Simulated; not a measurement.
Consider the hydrogenolysis of the Si–N bond: `N[SiH](S)CCl` + H₂ → `S[SiH2]CCl` + NH₃.

Calculated with an electronic-structure code (gas phase, PBE0-D4/def2-TZVP geometries, no zero-point term in ΔE). CCSD(T)/CBS adds triple-zeta CCSD(T) − MP2 to the extrapolated MP2 energy (def2 sets, frozen cores). This one scheme is used for every species. Functionals use def2-TZVPP. B3LYP here is the variant with VWN-RPA as its local correlation; programs differ in this. One conformer a species, not always the lowest.

`N[SiH](S)CCl`:

```xyz
11

N    -0.934    0.505   -1.312
Si   -0.486    0.426    0.335
S     0.900    1.879    1.079
C     0.232   -1.295    0.590
Cl    1.641   -1.512   -0.496
H    -0.289    0.134   -1.994
H    -1.394    1.328   -1.666
H    -1.683    0.635    1.186
H     1.918    1.419    0.328
H    -0.489   -2.074    0.339
H     0.584   -1.445    1.610
```

H₂:

```xyz
2

H     0.116   -0.122    0.333
H    -0.116    0.122   -0.333
```

`S[SiH2]CCl`:

```xyz
9

S    -1.035    1.983   -0.641
Si   -0.793   -0.025    0.056
C     0.982   -0.608   -0.153
Cl    1.082   -2.293    0.433
H    -0.367    2.535    0.386
H    -1.683   -0.845   -0.797
H    -1.166   -0.142    1.486
H     1.687   -0.011    0.426
H     1.293   -0.595   -1.198
```

NH₃:

```xyz
4

N     0.225    0.046   -0.164
H    -0.491    0.748   -0.304
H    -0.201   -0.854   -0.351
H     0.467    0.061    0.819
```

| level | ΔE (eV) |
| --- | --- |
| B3LYP-D4 | 0.47 |
| PBE | 0.35 |

Task: What does CCSD(T)/CBS give? (Best estimate.)

Result: The calculation gave: +0.45 eV. The listed levels differ from it by 0.02, -0.10 eV.

Largest T1 diagnostic among the species: 0.010.

In def2-TZVPP, CCSD(T) changes the Hartree–Fock value by +0.17 eV (the triples alone add +0.04 eV) and MP2 changes it by +0.25 eV. The D4 term adds +0.14 eV with B3LYP and +0.07 eV with PBE0; it sums over pairs of atoms, weighted by their polarisabilities, and B3LYP, whose exchange is more repulsive, gets the larger term.

CCSD(T)/CBS has its own doubt, a few kJ/mol and more with outer-core shells, so smaller differences from it don't rank the levels.

Wall-clock times of runs on species here (2 to 11 atoms): PBE0-D4/def2-TZVPP single point (4 runs), 0.05 to 4.4 s each on 2 to 4 threads; B3LYP-D4/def2-TZVPP single point (4 runs), 0.1 to 6.5 s each on 2 to 4 threads; PBE0-D4/def2-TZVP vibrational analysis (3 runs), 0.15 s to 2.1 min each on 2 threads; PBE0-D4/def2-TZVP relaxation (4 runs), 0.15 to 38 s each on 2 to 4 threads; CCSD(T)/def2-TZVPP single point (4 runs), 0.1 s to 3 min each on 2 to 4 threads. They ran on various AMD EPYC, Arm Neoverse and Intel Xeon processors (where recorded). Some hosts were shared, and the program was a development build.
